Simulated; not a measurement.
C2H4GaIO (`[I][GaH][CH]1CO1`), relaxed with RKS PBE0-D4/def2-TZVP in the Gaussian-basis code of the program from a GFN2-xTB geometry. The force threshold is 0.005 eV/Å; the program also tests the step.

Charge 0, multiplicity 1. I takes the def2 core potential.

Start:

```xyz
9

I    -1.911   -0.168   -2.447
Ga   -0.081   -1.111   -1.039
C     0.918    0.109    0.175
C    -0.067    1.022    0.748
O    -0.242   -0.344    0.998
H     0.152   -2.624   -0.917
H     1.848    0.023    0.739
H     0.199    1.597    1.630
H    -0.816    1.495    0.112
```

| step | energy (eV) | largest force (eV/Å) | largest move (Å) |
| --- | --- | --- | --- |
| 1 | -64655.5210 | 1.205 | 0.000 |
| 2 | -64655.5864 | 0.615 | 0.100 |
| 3 | -64655.6176 | 0.345 | 0.096 |
| 4 | -64655.6346 | 0.518 | 0.051 |
| 5 | -64655.6760 | 1.070 | 0.198 |
| 6 | -64655.6900 | 1.037 | 0.103 |
| 7 | -64655.7039 | 0.557 | 0.061 |
| 8 | -64655.7328 | 0.280 | 0.200 |
| 9 | -64655.7419 | 0.157 | 0.061 |
| 10 | -64655.7478 | 0.152 | 0.104 |
| 11 | -64655.7497 | 0.246 | 0.155 |
| 12 | -64655.7540 | 0.128 | 0.047 |
| 13 | -64655.7574 | 0.055 | 0.052 |
| 14 | -64655.7579 | 0.040 | 0.029 |
| 15 | -64655.7582 | 0.059 | 0.014 |
| 16 | -64655.7600 | 0.127 | 0.131 |
| 17 | -64655.7608 | 0.063 | 0.020 |
| 18 (rejected) | -64655.7579 | 0.191 | 0.042 |
| 19 | -64655.7613 | 0.012 | 0.021 |
| 20 | -64655.7614 | 0.015 | 0.036 |
| 21 | -64655.7614 | 0.004 | 0.003 |

End:

```xyz
9

I    -2.222   -0.572   -2.019
Ga   -0.007   -1.223   -1.081
C     0.498   -0.208    0.525
C     0.035    1.179    0.703
O    -0.572    0.131    1.416
H     0.789   -2.336   -1.829
H     1.420   -0.471    1.045
H     0.643    1.856    1.300
H    -0.585    1.644   -0.059
```

It took 110 s on 4 threads of an Arm Neoverse V1 on a shared host, with 0.72 GiB of host memory at the peak.
